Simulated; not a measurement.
A set of 12 reactions (hydrogenolysis), with CCSD(T)/CBS values in kJ/mol:

```tsv
reaction	ΔE
`BCC(Cl)Cl` + H₂ → `ClCCl` + `BC`	-45.0
`CC1CB1Br` + H₂ → `BrB1CC1` + CH₄	-66.2
`C[As]([SiH3])C(C)(C)C` + H₂ → `C[AsH][SiH3]` + `CC(C)C`	-41.9
`CC(C)[CH2][Ge]([Cl])([Cl])[Cl]` + H₂ → `[CH3][Ge]([Cl])([Cl])[Cl]` + `CCC`	-53.2
`O=C/C=C(\O)c1ccccc1` + H₂ → `O=C/C=C\O` + `c1ccccc1`	-20.2
`C[SiH](I)C=N` + H₂ → `C[SiH2]C=N` + HI	83.4
`CC#Cc1ccccc1` + H₂ → `C#CC` + `c1ccccc1`	-26.5
`N#[C][SnH]([Cl])[Cl]` + H₂ → `N#[C][SnH2][Cl]` + HCl	63.3
`[CH3][GeH2][S]S` + H₂ → `S[S][GeH3]` + CH₄	-28.3
`C[SiH2][SiH2][TeH]` + H₂ → `[SiH3][SiH2][TeH]` + CH₄	-23.4
`C=C[SiH](S)Cl` + H₂ → `C=C[SiH2]Cl` + H₂S	46.1
`CCOC(C)F` + H₂ → `CCOCC` + H–F	-49.2
```

Program: an electronic-structure code. Geometries: PBE0-D4/def2-TZVP. ΔE: electronic, gas phase. CCSD(T)/CBS is the MP2 limit (def2-TZVPP, def2-QZVPP) plus CCSD(T) − MP2 in def2-TZVPP, frozen cores. This one scheme is used for every species. Double bonds are as drawn, so ΔE can hold a change between cis and trans. Functionals use def2-TZVPP. B3LYP here is the variant with VWN-RPA as its local correlation; programs differ in this. HSE06 is defined as in plane-wave codes. def2 core potentials past Kr. For As, Br, Ge, I, Sn, Te outer-core shells are correlated without core-valence functions, which leaves a few kJ/mol of doubt a bond. Scalar relativity is left out up to krypton. Each species was taken in one conformer, which may not be the lowest.

(1) Give the mean, mean absolute and largest difference (level minus CCSD(T)/CBS, kJ/mol) for: BLYP-D4, PBE0-D4, B3LYP-D4, r2SCANh-D4, PBE, PBE0, B3LYP, HSE06, BHLYP, CCSD(T)/def2-SVP, CCSD/def2-TZVPP, CCSD(T)/def2-TZVPP, SCS-MP2/def2-QZVPP, MP2/CBS(def2). (Estimate.)

The largest T1 diagnostic in the set is 0.018, for `O=C/C=C\O` (customary mark 0.02).

CCSD(T)/CBS is a level of theory with its own doubt, and the functionals carry their triple-zeta basis error, so these figures describe this set and don't rank the functionals.

## Answers

(1) The calculation gave: 
```
             level   mean  mean absolute  largest
           BLYP-D4    2.3            4.6     14.9
           PBE0-D4   -1.2            4.7     -9.0
          B3LYP-D4   -1.9            5.3     10.3
        r2SCANh-D4    0.4            5.4     14.6
               PBE   -6.0            9.2    -24.4
              PBE0   -9.0           10.2    -28.4
             B3LYP  -15.7           17.3    -41.9
             HSE06   -8.8           10.1    -28.2
             BHLYP  -17.8           18.9    -44.3
  CCSD(T)/def2-SVP   -5.4           10.9    -22.3
   CCSD/def2-TZVPP   -8.5            8.6    -15.4
CCSD(T)/def2-TZVPP   -2.5            3.2    -10.8
SCS-MP2/def2-QZVPP   -0.3            1.4      4.5
     MP2/CBS(def2)    8.5            9.3     16.9
```

Wall-clock times of runs on species here (2 to 22 atoms): BLYP-D4/def2-TZVPP single point (34 runs), 0.1 to 13 s each on 2 to 5 threads, plus one NVIDIA H100 GPU for 4 of the runs; CCSD(T)/def2-QZVPP single point (8 runs), 0.15 to 24 s each on 2 to 4 threads, plus one NVIDIA H100 GPU for one of the runs; r2SCANh-D4/def2-TZVPP single point (34 runs), 0.2 to 17 s each on 2 to 5 threads, plus one NVIDIA H100 GPU for 4 of the runs; B3LYP-D4/def2-TZVPP single point (34 runs), 0.1 to 17 s each on 2 to 5 threads, plus one NVIDIA H100 GPU for 4 of the runs; MP2/def2-QZVPP single point (25 runs), 9 to 55 s each on 2 to 5 threads, plus one NVIDIA H100 GPU for 4 of the runs; PBE0-D4/def2-TZVP vibrational analysis (29 runs), 0.15 s to 5.6 min each on 2 to 4 threads. They ran on various AMD EPYC, Arm Neoverse and Intel Xeon processors (where recorded). Some hosts and some GPUs were shared, and the program was a development build.
